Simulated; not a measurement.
Correlation energies from several functionals, in hartree. Species: O+ [He] 2s2 2p3; Am [Rn] 5f7 7s2. Method: non-relativistic Kohn-Sham, LDA (Slater exchange, Perdew-Wang correlation), spin-polarised, spherical densities, point nucleus; computed with a radial shooting solver on a logarithmic mesh with Libxc functionals. Every spin shell is full or empty, so the densities are truly spherical. Functionals are evaluated on that one density, not self-consistently.

\begin{tabular}{lrr}
functional & O+ & Am \\ \hline
PW92 & -0.45861 & -10.017 \\
Chachiyo & -0.44359 & -9.9057 \\
P86 & -0.20511 & -6.7017 \\
PW91 & -0.20842 & -6.3951 \\
OP (B88) & -0.20856 & -5.0648 \\
TPSS & -0.19255 & -5.9690 \\
revTPSS & -0.20033 & -6.0174 \\
SCAN & -0.18918 & -6.0435 \\
r2SCAN & -0.19039 & -6.0554 \\
\end{tabular}

Of two timed runs behind this, the shorter took 0.1 s of wall time and the longer 0.37 s, on one thread (processor not recorded).
